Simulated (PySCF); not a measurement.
Constitutional and geometric isomers with formula CH3B3. All species are isolated molecules in the gas phase. One relaxed conformer stands for each flexible species; it need not be the lowest. Strings in code marks are SMILES.

Quantity: electronic energy of isomers of CH3B3 relative to `B1B2BC12`, in kcal/mol.

Case: `CB1B=B1`. Geometry of `CB1B=B1` (neutral, multiplicity 1, Å):

```xyz
7

C     -0.9044     0.0173     0.0037
B      0.6422    -0.0120    -0.0032
B      2.0874     0.6231     0.3278
B      2.0592    -0.7040    -0.3421
H     -1.2758     1.0447    -0.0214
H     -1.2998    -0.4637     0.9018
H     -1.3089    -0.5055    -0.8666
```

Task: What electronic energy of isomers of CH3B3 relative to `B1B2BC12` does B3LYP/3-21G // PBE0-D3(BJ)/def2-TZVP (PySCF) give?

Result: 58.8 kcal/mol.
